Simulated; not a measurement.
Gas-phase electronic energies from the program, PBE0-D4/def2-TZVP geometries. CBS: MP2 limit from def2 TZ/QZ plus the TZ coupled-cluster correction, frozen cores. This one scheme is used for every species. Functionals use def2-TZVPP. For Ge outer-core shells are correlated without core-valence functions, which leaves a few kJ/mol of doubt a bond. Scalar relativity is left out up to krypton. One conformer a species, not always the lowest.

Consider the redistribution: `N#[C][GeH3]` + `BN[SiH](F)F` → `B[NH][GeH3]` + `N#C[SiH](F)F`.

| level | ΔE (kJ/mol) |
| --- | --- |
| BHLYP | 64.6 |
| LC-ωPBE | 64.2 |

(1) What does CCSD(T)/CBS give? (Estimate.)

Largest T1 diagnostic among the species: 0.013.

## Answers

(1) The program gave: +60.8 kJ/mol. The listed levels differ from it by 3.8, 3.4 kJ/mol.

In def2-TZVPP, CCSD(T) changes the Hartree–Fock value by −7.7 kJ/mol (the triples alone add −1.5 kJ/mol) and MP2 changes it by −8.3 kJ/mol. From r2SCAN to r2SCAN0 (25 % exact exchange), in def2-TZVPP and without D4, ΔE moves by +3.8 kJ/mol. Leaving LDA and LC-ωPBE aside and taking each functional with its dispersion term where it has one, the values, not all of them listed here, spread over 9.3 kJ/mol, from revPBE-D4 to BHLYP-D4. LDA lies +5.2 kJ/mol from PBE without D4.

CCSD(T)/CBS has its own doubt, a few kJ/mol and more with outer-core shells, so smaller differences from it don't rank the levels.

Wall times of runs on species here (6 to 9 atoms): revPBE-D4/def2-TZVPP single point (4 runs), 0.75 to 3 s each; BHLYP-D4/def2-TZVPP single point (4 runs), 1.1 to 3.5 s each; PBE0-D4/def2-TZVP relaxation (4 runs), 7.5 to 33 s each; PBE0-D4/def2-TZVP vibrational analysis (4 runs), 28 s to 2.2 min each. They ran on 2 to 4 threads of Arm Neoverse V1 or Intel Xeon Platinum 8488C (where recorded). Some hosts were shared, and the program was a development build.
